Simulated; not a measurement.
Match the barriers

Saddle point of CH6BF2N, closed shell (CH₄BF₂N ([CH3][NH][B]([F])[F]) + H₂ → BHF₂ ([F][BH][F]) + CH₅N ([CH3][NH2]) (still joined by a long B–N bond); bonds formed: B1–H7, N2–H6; bonds broken: H6–H7; bonds weakened to dative contacts: B1–N2), PBE0-D4/def2-TZVP structure:

```
11
angstrom
B -0.7527 0.9804 0.1802
N 0.5022 0.1762 -0.2206
C 0.4546 -1.2672 -0.3689
F -1.8890 0.2674 0.3056
F -0.8246 2.1985 -0.3954
H 0.4049 0.7152 1.0225
H -0.3068 1.2309 1.5407
H 1.1024 0.6527 -0.8797
H -0.0169 -1.5707 -1.3076
H -0.1331 -1.6913 0.4464
H 1.4588 -1.6921 -0.3233
```

Program: an electronic-structure code. Basis: def2-TZVPP, with def2-QZVPP for the basis limit. Cores are frozen in the correlated methods. Extrapolation: Hartree–Fock as exp(−7.88 √X), correlation as X^−2.97. Four methods, as single points on the PBE0-D4 structures, gave these electronic barriers from the start structure: 38.51, 41.21, 46.13, 59.74 kcal/mol.

Task: The methods were, in alphabetical order, CCSD(T), HF, PBE-D4, r2SCAN-D4. Which gave which? (A judgement: the text doesn't fix the answer.)

Result: The calculation gives: PBE-D4 38.51; r2SCAN-D4 41.21; CCSD(T) 46.13; HF 59.74 kcal/mol. For comparison, CCSD(T) at an estimated basis limit (MP2 extrapolated from triple and quadruple zeta, plus CCSD(T) − MP2 in triple zeta) gives 46.34 kcal/mol.

No T1 diagnostic of these runs exceeds 0.012.

Labels in which every atom is bracketed show which atoms are joined, not bond orders.

For scale, one of the runs: CCSD(T)/def2-TZVPP, 239 basis functions, launched by `dft run in.yaml --threads 4 --pin off --events-out ev --progress --plain --max-ram 9574MiB`. The run took 2.2 min on 4 CPU threads of an Arm Neoverse V1 (shared host), with 5 GiB of host memory at its peak.
